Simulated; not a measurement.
Gas-phase electronic energies from the program, PBE0-D4/def2-TZVP geometries. CCSD(T)/CBS adds triple-zeta CCSD(T) − MP2 to the extrapolated MP2 energy (def2 sets, frozen cores). Functionals use def2-TZVPP. For Ga outer-core shells are correlated without core-valence functions, which leaves a few kJ/mol of doubt a bond. Scalar relativity is left out up to krypton. Each species was taken in one conformer, which may not be the lowest.

Consider the redistribution: `OCO[SiH2][SiH3]` + `F[CH]([SiH3])[GaH2]` → `OCO[SiH2]F` + `[SiH3][CH]([SiH3])[GaH2]`.

```csv
level,ΔE (eV)
ωB97X-V,-3.10
ωB97M-V,-3.22
HF/def2-TZVPP,-3.29
MP2/def2-TZVPP,-3.53
```

Q: What does CCSD(T)/CBS give? (Estimate.)

A: The calculation gave: -3.31 eV. The listed levels differ from it by 0.21, 0.09, 0.02, -0.22 eV.

Largest T1 diagnostic among the species: 0.013.

From PBE to PBE0 (25 % exact exchange), in def2-TZVPP and without D4, ΔE moves by −0.19 eV. The D4 term adds −0.09 eV with B3LYP and −0.04 eV with PBE0; it sums over pairs of atoms, weighted by their polarisabilities, and B3LYP, whose exchange is more repulsive, gets the larger term.

CCSD(T)/CBS has its own doubt, a few kJ/mol and more with outer-core shells, so smaller differences from it don't rank the levels.

B3LYP here is the variant with VWN-RPA as its local correlation; programs differ in this.

Wall-clock times of runs on species here (10 to 13 atoms): PBE0-D4/def2-TZVPP single point (4 runs), 2.2 to 6.5 s each; B97M-V/def2-TZVPP single point (3 runs), 13 to 17 s each; PBE0-D4/def2-TZVP relaxation (4 runs), 30 s to 2.8 min each; CCSD(T)/def2-TZVPP single point (4 runs), 2 to 9.5 min each. They ran on 2 to 4 threads of Arm Neoverse V1 or Arm Neoverse V2. The hosts were shared, so the times are rough. The program was a development build.
